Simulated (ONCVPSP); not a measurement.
Hardness and transferability of assorted potentials

Generated with ld1.x 7.5 (TM, RRKJ, ultrasoft, PAW), atompaw 4.2 or ONCVPSP 4.0.1. The cutoff is in Ry: for ld1.x and atompaw files where the sum of valence levels is converged to 10 mRy in a Bessel basis, for ONCV files where the hardest occupied wave has 1 mHa per electron of residual kinetic energy. The error is the largest all-electron minus pseudo excitation energy over each file’s own four to seven test configurations (ionisations up to +4, promotions, holes and added fractions of an electron), all of which were solved. The labels leave out finer settings (local radius, basis sizes, second energies), which also bear on the numbers. Spin-polarised tests are not counted. The rows are a selection from randomly drawn settings: files with unsolved tests, undetermined cutoffs or missed reference levels are left out.

A true bound ghost makes a file unfit for plane-wave use even where its test errors are small: the radial tests pick states by their node count and pass the ghost by.

| element | potential | cutoff (Ry) | largest error (meV) | bound ghosts |
| --- | --- | --- | --- | --- |
| Ne | ONCV, PBE, scalar-relativistic, rc 0.55/1.20 (sp), local smoothed, core correction no, reference 2s2 2p4, qcut 14.7/9.2, projectors 1/2 | 156 | +305 | none |
| Cr | ONCV, Wu-Cohen, scalar-relativistic, rc 1.30/1.15/1.70 (spd), local smoothed, core correction yes, reference 3s2 3p6 3d5, qcut 11.4/13.7/10.4, projectors 2/1/3 | 113 | +130 | none |
| As | ONCV, PBE, non-relativistic, rc 0.80/0.90/1.20 (spd), local smoothed, core correction yes, reference 3s2 3p6 3d10 4s2 4p1, qcut 11.5/18.9/11.7, projectors 2/2/1 | 140 | -441 | none |
| I | ONCV, PBEsol, scalar-relativistic, rc 1.15/1.10/1.00 (spd), local d, core correction yes, reference 4s2 4p6 4d10 5s2 5p4, qcut 8.1/9.9/10.9, projectors 2/2/0 | 105 | -11 | none |

(1) Fill in the row for At: ONCV, LDA (Perdew-Zunger), scalar-relativistic, rc 1.45/1.25/1.75/1.85 (spdf), local smoothed, core correction no, reference 5s2 5p6 5d10 6s1 6p6, qcut 8.9/11/7.9/6.5, projectors 2/2/2/2.

(2) Fill in the row for Cu: ONCV, PBEsol, scalar-relativistic, rc 0.95/0.82/1.50 (spd), local smoothed, core correction yes, reference 3s2 3p6 3d9, qcut 16.3/10.4/11, projectors 3/1/2.

(3) Fill in the row for Bi: ONCV, LDA (Perdew-Zunger), scalar-relativistic, rc 1.60/1.55/1.25 (spd), local d, core correction yes, reference 5s2 5p6 5d10 6s2 6p3, qcut 8/9.6/6.5, projectors 2/2/0.

Answers

(1) cutoff 91 Ry, largest error -11 meV, bound ghosts: none.

(2) cutoff 162 Ry, largest error +83 meV, bound ghosts: none.

(3) cutoff 68 Ry, largest error -24 meV, bound ghosts: p.

Timing: 7 timed runs behind this took 1.6 to 4 s of wall time each (median 3 s), on one thread (processor not recorded).
